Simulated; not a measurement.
Values are calculated unless marked as measured or tabulated.
Nb XII, 30 electrons, occupied as [Ne] 3s2 3p5 3d10 4s2 4p1 (not the ground configuration).

Code: a radial shooting solver on a logarithmic mesh with Libxc functionals. Model: non-relativistic Kohn-Sham, PBE, spin-polarised, spherical densities, point nucleus; open shells are filled with parallel spins first (spin-orbit coupling, left out, can overturn this in heavy ions); relativity is left out, which matters for an element this heavy.

Energy parts (eV):
total: -100805.723
kinetic: 100766.774
electron-nucleus: -233116.851
Hartree: 34501.981
exchange-correlation: -2957.626

Orbitals (lengths in bohr, moments of r in powers of bohr; <r^-3> diverges for s and p1/2; r(90%) holds 90 % of the orbital's charge):
\begin{tabular}{lrrrrrr}
orbital & occ. & eigenvalue (eV) & r(90%) & <r^4> & <r^-3> & <1/r> \\ \hline
1s up & 1 & -18609.62 & 0.0662 & 8.692e-06 & - & 40.49 \\
1s down & 1 & -18608.28 & 0.0662 & 8.691e-06 & - & 40.49 \\
2s up & 1 & -2766.384 & 0.251 & 0.001657 & - & 9.116 \\
2s down & 1 & -2765.591 & 0.251 & 0.001656 & - & 9.116 \\
2p up & 3 & -2562.988 & 0.227 & 0.001114 & 2136 & 9.109 \\
2p down & 3 & -2561.648 & 0.227 & 0.001114 & 2135 & 9.107 \\
3s up & 1 & -646.2081 & 0.660 & 0.08091 & - & 3.186 \\
3s down & 1 & -643.5170 & 0.661 & 0.08104 & - & 3.183 \\
3p up & 3 & -568.5334 & 0.666 & 0.08299 & 357.6 & 3.097 \\
3p down & 2 & -565.7869 & 0.666 & 0.08314 & 357.2 & 3.096 \\
3d up & 5 & -426.8210 & 0.664 & 0.08151 & 52.99 & 2.927 \\
3d down & 5 & -424.4038 & 0.664 & 0.08143 & 53.08 & 2.928 \\
4s up & 1 & -240.3472 & 1.46 & 1.946 & - & 1.344 \\
4s down & 1 & -237.5620 & 1.46 & 1.965 & - & 1.343 \\
4p up & 1 & -214.4184 & 1.53 & 2.342 & 77.88 & 1.275 \\
4p down & 0 & -211.6830 & 1.53 & 2.374 & 77.80 & 1.274 \\
\end{tabular}

The highest occupied level is 4p up at -214.42 eV. The spin density at the nucleus is -0.628 e/bohr^3 (1s -1.903, 2s 0.547, 3s 0.747, 4s -0.018). Virial ratio -V/T = 2.00039. The electron density at the nucleus is 4.81e+04 e/bohr^3. Spin moment in Bohr magnetons: 2. Summed over all electrons, <r^2> = 7.525 bohr^2, which gives a Langevin (diamagnetic) susceptibility term of -5.96 x 10^-6 cm^3/mol.

The calculation behind this took 0.19 s of wall time on one thread (processor not recorded).
